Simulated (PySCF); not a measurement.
## How methods differ on the ionisation energy of Mt⁹¹⁺

Mt⁹¹⁺ [Ar] (1S) → Mt⁹²⁺ [Ne] 3s2 3p5 (2P), as a difference of total energies. All numbers are calculated (PySCF 2.14, scalar relativity by spin-free X2C-1e, in an even-tempered Gaussian basis (16 s from 38 bohr⁻², ratio 2.5; 13 p from 49 bohr⁻², ratio 2.5; 4 d from 190 bohr⁻², ratio 2.7; 4 f from 290 bohr⁻², ratio 2.7)). Correlated levels: outer shells: 1s2 frozen; virtual orbitals above 40 to 60 times the deepest correlated orbital energy dropped. The calculations carry no spin-orbit coupling.

```json
{"method": "UHF", "ionisation energy (eV)": "15219.3"}
{"method": "LDA", "ionisation energy (eV)": "15217.2"}
{"method": "PBE", "ionisation energy (eV)": "15219.6"}
{"method": "PBE0", "ionisation energy (eV)": "15220.1"}
{"method": "r2SCAN", "ionisation energy (eV)": "15222.6"}
{"method": "PW91", "ionisation energy (eV)": "15220.8"}
{"method": "M06-2X", "ionisation energy (eV)": "15221.2"}
{"method": "MP2 (outer shells)", "ionisation energy (eV)": "15220.8"}
{"method": "SCS-MP2 (outer shells)", "ionisation energy (eV)": "15220.7"}
```

A first-order spin-orbit estimate (lowest level to lowest level, LS coupling) adds -691.0 eV.

Breit and QED terms and the two-electron picture change are absent.

For comparison: 14500 ± 300 eV (theoretical estimate listed by NIST; NIST Atomic Spectra Database, ionization energies).
